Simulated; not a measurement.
Values are calculated unless marked as measured or tabulated.
Species: Zn28+. Configuration: [He].

Code: a radial shooting solver on a logarithmic mesh with Libxc functionals. Model: scalar-relativistic Kohn-Sham, RPBE, spin-unpolarised, spherical densities, point nucleus.

Energy parts (eV):
part                      energy
total                 -24274.872
kinetic                24868.573
electron-nucleus      -49656.016
Hartree                 1025.823
exchange-correlation    -513.251

Orbitals (lengths in bohr, moments of r in powers of bohr):
orbital  occ.  eigenvalue (eV)     <r^2>       <r^4>
1s          2        -11691.95  0.003338  0.00002836
2s          0        -2821.961   0.04825    0.003838
2p          0        -2757.551   0.03583    0.002415

The highest occupied level is 1s at -11691.9 eV. The density falls to 0.001 e/bohr^3 at r = 0.28 bohr.

Time and hardware: the calculation behind this took 0.04 s of wall time on one thread (processor not recorded).
